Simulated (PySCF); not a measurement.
Static response to an electric field

RuCp(CO)2(GeH3), C₇H₈GeO₂Ru (singlet state).
Geometry (PBE0-D3(BJ)/def2-SVP, Å), atoms numbered from 1 in this order:
```
atom  x, y, z in Å
Ru1    0.1670    0.3637   -0.3782
C2    -0.9628    0.4861    1.5602
C3     0.0504    1.5016    1.5677
C4     1.3137    0.8621    1.5020
C5     1.0924   -0.5546    1.4539
C6    -0.3123   -0.7797    1.5083
H7    -2.0373    0.6501    1.6192
H8    -0.1233    2.5751    1.6203
H9     2.2835    1.3573    1.4964
H10    1.8616   -1.3239    1.4180
H11   -0.8041   -1.7515    1.5143
C12    1.5323    0.2550   -1.6297
O13    2.3996    0.1901   -2.3799
C14   -0.8177    1.4602   -1.5032
O15   -1.4379    2.1549   -2.1754
Ge16  -0.8769   -1.5175   -1.5815
H17   -2.3465   -1.7181   -1.1298
H18   -0.1406   -2.8478   -1.2775
H19   -0.9039   -1.3695   -3.1206
```

Level: PBE0/def2-SVPD (PySCF), static field, nuclei fixed, core orbitals frozen in the response. The polarisability tensor in these axes (au):

```
x   136.67   1.60   4.46
y     1.60 137.70   5.64
z     4.46   5.64 163.11
```

Problem. Give the principal values, the mean and the anisotropy Δα = √{½[(α1 − α2)² + (α2 − α3)² + (α1 − α3)²]}.

Solution. Principal values 135.50, 136.90 and 165.08 au; mean 145.83 au = 21.61 Å³ = 24.04 × 10⁻⁴⁰ C²·m²/J; Δα = 28.90 au (20 % of the mean).

Problem. What is the dipole moment, and where does it point?

Solution. (0.49, 0.52, 4.19) D, 4.25 D in size, pointing from the negative to the positive side. Measured along this direction, the outermost atoms are H19 at the negative end and H9 and H8 at the positive end.

Problem. Orientational against electronic polarisability at 298 K (dilute gas, rigid molecules)?

Solution. In Gaussian units μ²/3kT = 146.22 Å³ against 21.61 Å³, a ratio of 6.77; the Debye molar polarisation (4π/3)N_A(α + μ²/3kT) is 423.3 cm³/mol, leaving out the vibrational part.

Problem. What depolarisation ratio follows for Rayleigh scattering of linearly polarised light, taking the static tensor?

Solution. ρ = 3Δα²/(45ᾱ² + 4Δα²) = 2506.3/(956948 + 3341.7) = 0.00261.

Problem. Give the principal axes and the span of the nuclei along them.

Solution. Largest value along (0.16, 0.21, 0.96), where the nuclei span 5.54 Å; middle along (0.52, 0.81, -0.26), 4.36 Å; least along (0.84, -0.55, -0.02), 4.58 Å. The strongest response lies along the longest span, while the other two are in reverse order.

Problem. Refractivity n − 1 of an ideal gas of it at 298.15 K and 1 atm, from the electronic α?

Solution. N = p/kT = 2.4615 × 10¹⁹ cm⁻³, so n − 1 = 2π × N × 21.61 × 10⁻²⁴ cm³ = 3342 × 10⁻⁶ at long wavelengths.

Geometry: PBE0-D3(BJ)/def2-SVP; no solvent, vibrations or thermal averaging. Atoms past krypton carry effective core potentials; spin–orbit coupling is left out. The calculation is non-relativistic apart from the core potentials, for germanium too.

The run behind these numbers computed excited states as well. The run took 9.3 min wall (with the writing of density and orbital grids) on one thread of an Intel Xeon at 2.50 GHz, no GPU, shared host, and the process peaked at 1.6 GiB of memory.
